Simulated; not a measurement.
Nudged elastic band run: C$_{2}$H$_{8}$AlCl

Input file:

```yaml
crystal:
  periodic: [false, false, false]
  atoms:
    - { symbol: Al, position_ang: [0.075953, 0.101127, 0.3253] }
    - { symbol: C, position_ang: [0.039951, 0.3067, 2.281359] }
    - { symbol: H, position_ang: [-0.898427, -0.086519, 2.722805] }
    - { symbol: H, position_ang: [0.900025, -0.192117, 2.775452] }
    - { symbol: H, position_ang: [0.093075, 1.385778, 2.54615] }
    - { symbol: C, position_ang: [1.676602, -0.044645, -0.812104] }
    - { symbol: H, position_ang: [2.209376, -1.003269, -0.630224] }
    - { symbol: H, position_ang: [1.429849, 0.011472, -1.891251] }
    - { symbol: H, position_ang: [2.399869, 0.76741, -0.582095] }
    - { symbol: Cl, position_ang: [-1.833629, 0.289332, -0.692475] }
    - { symbol: H, position_ang: [-0.656268, -2.258954, 0.249563] }
    - { symbol: H, position_ang: [-0.009076, -2.420115, 0.64242] }
basis:
  gaussian: { orbitals: cc-pVDZ }
hamiltonian:
  xc: pbe
neb:
  order_check: false
  images: 5
  f_tol: 0.2
  max_iterations: 60
  final_atoms:
    - { symbol: Al, position_ang: [-0.26122232, -0.57744899, -0.51424881] }
    - { symbol: C, position_ang: [0.13222548, -0.25204016, 2.4102427] }
    - { symbol: H, position_ang: [-0.3656102, -0.31706956, 3.39595778] }
    - { symbol: H, position_ang: [1.18664288, 0.05610076, 2.52908014] }
    - { symbol: H, position_ang: [-0.41233549, 0.50730861, 1.80979459] }
    - { symbol: C, position_ang: [1.6288237, -0.13450834, -0.81973751] }
    - { symbol: H, position_ang: [2.31374681, -0.86298664, -0.33712845] }
    - { symbol: H, position_ang: [1.84117891, -0.15436549, -1.91201468] }
    - { symbol: H, position_ang: [1.87687358, 0.88478444, -0.45787057] }
    - { symbol: Cl, position_ang: [-1.71546655, 1.00577781, -0.78093805] }
    - { symbol: H, position_ang: [-0.88465916, -2.03995951, -0.33376427] }
    - { symbol: H, position_ang: [0.08710235, -1.25939294, 1.94552714] }
  initial_path:
    images:
      - { positions_ang: [[0.075953, 0.101127, 0.3253], [0.039951, 0.3067, 2.281359], [-0.898427, -0.086519, 2.722805], [0.900025, -0.192117, 2.775452], [0.093075, 1.385778, 2.54615], [1.676602, -0.044645, -0.812104], [2.209376, -1.003269, -0.630224], [1.429849, 0.011472, -1.891251], [2.399869, 0.76741, -0.582095], [-1.833629, 0.289332, -0.692475], [-0.656268, -2.258954, 0.249563], [-0.009076, -2.420115, 0.64242]] }
      - { positions_ang: [[0.05042163, 0.05964232, 0.21369216], [0.02468292, 0.22313543, 2.29061061], [-0.93360139, -0.14029915, 2.71119827], [0.85541418, -0.34014801, 2.75205187], [0.13461692, 1.28721749, 2.57908406], [1.68690803, -0.04448574, -0.87158583], [2.15468139, -1.03320088, -0.79488323], [1.47637694, 0.15067172, -1.92250947], [2.42383119, 0.68481766, -0.52672148], [-1.86551186, 0.16755718, -0.83755409], [-0.5132161, -2.09030003, 0.37837314], [-0.06730385, -2.06840799, 0.963144]] }
      - { positions_ang: [[0.02489027, 0.01815763, 0.10208433], [0.00941483, 0.13957085, 2.29986221], [-0.96877577, -0.19407929, 2.69959155], [0.81080335, -0.48817901, 2.72865173], [0.17615884, 1.18865698, 2.61201813], [1.69721407, -0.04432649, -0.93106767], [2.09998677, -1.06313276, -0.95954246], [1.52290488, 0.28987144, -1.95376795], [2.44779338, 0.60222532, -0.47134796], [-1.89739472, 0.04578237, -0.98263319], [-0.37016421, -1.92164606, 0.50718329], [-0.1255317, -1.71670099, 1.283868]] }
      - { positions_ang: [[-0.0006411, -0.02332705, -0.00952351], [-0.00585325, 0.05600628, 2.30911382], [-1.00395016, -0.24785944, 2.68798482], [0.76619253, -0.63621002, 2.7052516], [0.21770077, 1.09009647, 2.64495219], [1.7075201, -0.04416723, -0.9905495], [2.04529216, -1.09306464, -1.12420169], [1.56943283, 0.42907116, -1.98502642], [2.47175556, 0.51963298, -0.41597445], [-1.92927758, -0.07599245, -1.12771228], [-0.22711231, -1.75299209, 0.63599343], [-0.18375954, -1.36499398, 1.60459199]] }
      - { positions_ang: [[-0.0875015, -0.20803436, -0.17776528], [0.04017299, -0.04667587, 2.34282344], [-0.79117017, -0.27092948, 2.92397581], [0.90634264, -0.40543976, 2.64652778], [0.00768868, 0.89583385, 2.36656632], [1.68128797, -0.07428093, -0.93361217], [2.13477704, -1.01637197, -0.86184394], [1.66001486, 0.23459227, -1.96068917], [2.27346157, 0.64135014, -0.42993982], [-1.85800723, 0.28459764, -1.01212087], [-0.44629459, -1.8486479, 0.31274087], [-0.09347225, -1.32979363, 1.71823704]] }
      - { positions_ang: [[-0.17436191, -0.39274167, -0.34600705], [0.08619924, -0.14935801, 2.37653307], [-0.57839018, -0.29399952, 3.15996679], [1.04649276, -0.1746695, 2.58780396], [-0.20232341, 0.70157123, 2.08818045], [1.65505583, -0.10439464, -0.87667484], [2.22426193, -0.93967931, -0.59948619], [1.75059688, 0.04011339, -1.93635193], [2.07516758, 0.76306729, -0.4439052], [-1.78673689, 0.64518772, -0.89652946], [-0.66547688, -1.9443037, -0.0105117], [-0.00318495, -1.29459329, 1.83188209]] }
      - { positions_ang: [[-0.26122232, -0.57744899, -0.51424881], [0.13222548, -0.25204016, 2.4102427], [-0.3656102, -0.31706956, 3.39595778], [1.18664288, 0.05610076, 2.52908014], [-0.41233549, 0.50730861, 1.80979459], [1.6288237, -0.13450834, -0.81973751], [2.31374681, -0.86298664, -0.33712845], [1.84117891, -0.15436549, -1.91201468], [1.87687358, 0.88478444, -0.45787057], [-1.71546655, 1.00577781, -0.78093805], [-0.88465916, -2.03995951, -0.33376427], [0.08710235, -1.25939294, 1.94552714]] }
```

Run as:

```bash
$ dft run input.yaml --threads 2 --pin off --max-ram 3072MiB --backend cpu --events-out ev --progress --plain --runs-dir out
```

Output, in part (warnings, iteration lines, the closing report on the highest movable image, with atoms numbered from 0):

```
NEB end point (image 0): max|allowed force component| = 1.522e-2 eV/Å (the criterion of neb.relax_end_points is 4.000e-2)
NEB end point (image 6): max|allowed force component| = 2.399e-2 eV/Å (the criterion of neb.relax_end_points is 4.000e-2)
NEB iter   1: max|band force component| = 9.628e0 eV/Å  barrier→ = 3.4944 eV  barrier← = 3.7897 eV  Δτ_max = 0.2000 Å  (191 SCF iters)
NEB iter   2: max|band force component| = 2.480e0 eV/Å  barrier→ = 1.1387 eV  barrier← = 1.4340 eV  Δτ_max = 0.2000 Å  (149 SCF iters)
NEB iter   3: max|band force component| = 1.186e0 eV/Å  barrier→ = 1.1078 eV  barrier← = 1.4031 eV  Δτ_max = 0.2000 Å  (138 SCF iters)
NEB iter   4: max|band force component| = 1.786e0 eV/Å  barrier→ = 1.3528 eV  barrier← = 1.6481 eV  Δτ_max = 0.1004 Å  (142 SCF iters)
NEB iter   5: max|band force component| = 1.031e0 eV/Å  barrier→ = 1.0778 eV  barrier← = 1.3732 eV  Δτ_max = 0.1993 Å  (138 SCF iters)
NEB iter   6: max|band force component| = 1.270e0 eV/Å  barrier→ = 0.6045 eV  barrier← = 0.8998 eV  Δτ_max = 0.0983 Å  (141 SCF iters)
NEB iter   7: max|band force component| = 1.419e0 eV/Å  barrier→ = 0.6365 eV  barrier← = 0.9318 eV  CI = image 3  Δτ_max = 0.2000 Å  (138 SCF iters)
NEB iter   8: max|band force component| = 7.380e-1 eV/Å  barrier→ = 0.9601 eV  barrier← = 1.2555 eV  CI = image 3  Δτ_max = 0.2000 Å  (135 SCF iters)
NEB iter   9: max|band force component| = 6.152e-1 eV/Å  barrier→ = 1.1574 eV  barrier← = 1.4527 eV  CI = image 3  Δτ_max = 0.0967 Å  (141 SCF iters)
NEB iter  10: max|band force component| = 2.657e-1 eV/Å  barrier→ = 1.1104 eV  barrier← = 1.4058 eV  CI = image 3  Δτ_max = 0.0343 Å  (142 SCF iters)
NEB iter  11: max|band force component| = 3.010e-1 eV/Å  barrier→ = 1.0977 eV  barrier← = 1.3930 eV  CI = image 3  Δτ_max = 0.0172 Å  (136 SCF iters)
NEB iter  12: max|band force component| = 2.193e-1 eV/Å  barrier→ = 1.0958 eV  barrier← = 1.3911 eV  CI = image 3  Δτ_max = 0.0344 Å  (124 SCF iters)
NEB iter  13: max|band force component| = 1.235e-1 eV/Å  barrier→ = 1.0930 eV  barrier← = 1.3883 eV  CI = image 3  Δτ_max = 0.0000 Å  (272 SCF iters)
Total energy: -21312.28164214 eV, -783.2119043652 hartree
Atom 0 at    -0.032038    -0.339971     0.034924 Å, force     0.012454     0.060605    -0.047957 eV/Å
Atom 1 at    -0.001329    -0.071022     2.161915 Å, force     0.029219     0.043594     0.080619 eV/Å
Atom 2 at    -0.953387    -0.185920     2.717395 Å, force     0.005608     0.009153     0.015043 eV/Å
Atom 3 at     0.841228    -0.455985     2.773201 Å, force    -0.013745     0.001850    -0.024515 eV/Å
Atom 4 at     0.167630     1.025035     2.055365 Å, force    -0.011275     0.050007    -0.003614 eV/Å
Atom 5 at     1.686362    -0.073622    -0.875517 Å, force    -0.016281    -0.020381    -0.003599 eV/Å
Atom 6 at     2.268473    -1.017162    -0.913206 Å, force     0.006531     0.010782     0.011852 eV/Å
Atom 7 at     1.525024     0.268479    -1.917788 Å, force     0.001327    -0.002217     0.000301 eV/Å
Atom 8 at     2.301843     0.689142    -0.355775 Å, force     0.000087     0.009873    -0.004903 eV/Å
Atom 9 at    -1.938867     0.373096    -0.676731 Å, force     0.027392    -0.012942     0.009280 eV/Å
Atom 10 at    -0.262794    -2.021848     0.555159 Å, force    -0.017290     0.005259     0.016724 eV/Å
Atom 11 at    -0.174845    -1.334021     1.375958 Å, force    -0.024028    -0.155582    -0.049231 eV/Å
Dipole moment:     0.442590    -0.055540     0.329002 e Å
```

The forces met the threshold. The threshold of 0.2 eV/Å is loose, so the images may lie well off the minimum-energy path. Neighbouring images differ by up to 1.3 eV, so the band resolves the path poorly. The order of the stationary point at the top wasn't checked. The orbitals stay closed-shell, which can raise the energy where a bond breaks towards radicals; this wasn't checked here.

Final band (atoms are numbered from 1 in the order of the input):

| image | path coordinate (Å) | energy (kJ/mol) | Al1–C2 (Å) | H11–H12 (Å) | Al1–H11 (Å) |
| --- | --- | --- | --- | --- | --- |
| 0 | 0.00 | 0.0 | 1.97 | 0.77 | 2.47 |
| 1 | 0.70 | 1.6 | 1.97 | 0.77 | 2.47 |
| 2 | 1.41 | 23.6 | 1.98 | 0.79 | 2.15 |
| 3 | 2.11 | 105.5 | 2.14 | 1.07 | 1.78 |
| 4 | 3.09 | -15.9 | 2.72 | 1.96 | 1.60 |
| 5 | 4.07 | -27.6 | 2.99 | 2.47 | 1.60 |
| 6 | 5.06 | -28.5 | 2.97 | 2.60 | 1.60 |

Run time: 100 s on 2 threads of AMD EPYC 7R13 Processor (Zen 3), with other jobs on the host, peak memory 0.17 GiB.
